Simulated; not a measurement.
The aim was a calculation of Cl4Zr, charge -1, doublet, at a GFN2-xTB geometry (such geometries of metal compounds can be far from the true shape) (the multiplicity is a formal guess) (all electrons, no relativity) (a gas-phase anion, which may not be bound at this level) with HF/3-21G.

Here is a job for the program.
Input:
```yaml
crystal:
  periodic: [false, false, false]
  atoms:
    - {symbol: Zr, position_ang: [0.00000000, 0.00000000, 0.00000000]}
    - {symbol: Cl, position_ang: [1.86352882, -0.58540177, -1.27374508]}
    - {symbol: Cl, position_ang: [0.66962024, 0.48253642, 2.18096969]}
    - {symbol: Cl, position_ang: [-1.02067932, 1.87758363, -0.93314247]}
    - {symbol: Cl, position_ang: [-0.45374092, -0.53241549, 0.00777536]}
basis:
  gaussian:
    orbitals: 3-21G.json
hamiltonian:
  xc: hf
total_charge: -1
magnetization: {spin_polarized: true, initial_magnetization: 1}
```
The basis file holds 3-21G in the JSON format of the Basis Set Exchange.

It wrote (shortened):

```
Functional definition: HF
1013 factors; integrals over basis functions are off by at most 1.2e-4 eV
mean field evaluation 1: about -145087.3201 eV, gradient 3.3e1 eV
mean field evaluation 2: about -145087.4608 eV, gradient 3.3e1 eV
mean field evaluation 4: about -145091.3426 eV, gradient 2.5e0 eV
mean field evaluation 8: about -145091.4072 eV, gradient 1.9e-1 eV
mean field evaluation 16: about -145091.4074 eV, gradient 3.4e-1 eV
mean field evaluation 32: about -145091.4086 eV, gradient 3.5e-6 eV
mean field evaluation 64: about -145091.1726 eV, gradient 2.5e0 eV
mean field evaluation 96: about -145090.9147 eV, gradient 7.2e0 eV
mean field evaluation 128: about -145091.4095 eV, gradient 4.0e-1 eV
mean field evaluation 160: about -145090.8128 eV, gradient 7.0e0 eV
mean field -145091.40858402 eV, -5332.0109189738 hartree, gradient 4.8e-6 eV, S^2 0.755560; 11 other end points of the search recorded, 0 dependent functions left out
reference -145091.40858402 eV, -5332.0109189738 hartree; 55, 54 occupied and 36, 37 virtual orbitals, 1013 factors
Total energy: -145091.40858402 eV, -5332.0109189738 hartree
```

What went wrong, and how is it mended?

Two atoms were placed far too close. The run ends without an error, but with the wrong result: -5332.01092 Eh against -5351.80289 Eh for the correct input (19.79 Eh). <S^2> barely moves (0.756 against 0.752) and gives no warning; the sign is in the coordinates, where the last Cl sits almost on top of Zr. Mend: move them back to a bonding distance.
Input:
```diff
-    - {symbol: Cl, position_ang: [-0.45374092, -0.53241549, 0.00777536]}
+    - {symbol: Cl, position_ang: [-1.51246974, -1.77471829, 0.02591786]}
 basis:
```
